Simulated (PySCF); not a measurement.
PySCF was given this input:
```python
from pyscf import gto, scf, dft

mol = gto.M(
    atom='''
C     2.64543748   -0.54977576   -0.15717176
C     1.32187780   -0.05305792   -0.53840797
C     0.30776423   -0.21962833    0.64276578
C    -1.03059009    0.32933299    0.21264321
C    -1.97303878   -0.69254551   -0.37020000
O    -1.30379412    1.50048409    0.30066287
H     3.30631639    0.06327695    0.42450348
H     2.89674422   -1.58530958   -0.28357437
H     0.93332272   -0.60373684   -1.39805257
H     1.35635955    1.01146063   -0.78073310
H     0.23658143   -1.27376742    0.90788636
H     0.68066251    0.35149472    1.49316681
H    -2.83030453   -0.20216272   -0.82332323
H    -1.45897857   -1.30205914   -1.10951311
H    -2.31905440   -1.34902235    0.42656111
''',
    basis='sto-3g',
    spin=1,
    verbose=4,
)

mf = dft.UKS(mol)
mf.xc = 'camb3lyp'
mf.kernel()
```

### Question
What does this run give for the nuclear repulsion energy, Mulliken (on the basis functions themselves) charges in atom order, total energy, number of basis functions, dipole moment, HOMO energy?

### Answer

| Item | Value |
|---|---|
| nuclear repulsion energy | 228.8513 Eh |
| Mulliken (on the basis functions themselves) charges in atom order | C1 -0.14, C2 -0.15, C3 -0.16, C4 0.18, C5 -0.26, O6 -0.20, H7 0.07, H8 0.07, H9 0.08, H10 0.09, H11 0.08, H12 0.09, H13 0.09, H14 0.09, H15 0.09 |
| total energy | -535.029822 Ry |
| number of basis functions | 39 |
| dipole moment | 1.67 D |
| HOMO energy | -5.23 eV |

These values belong to the state on which the SCF converged, which isn't shown to be the lowest.
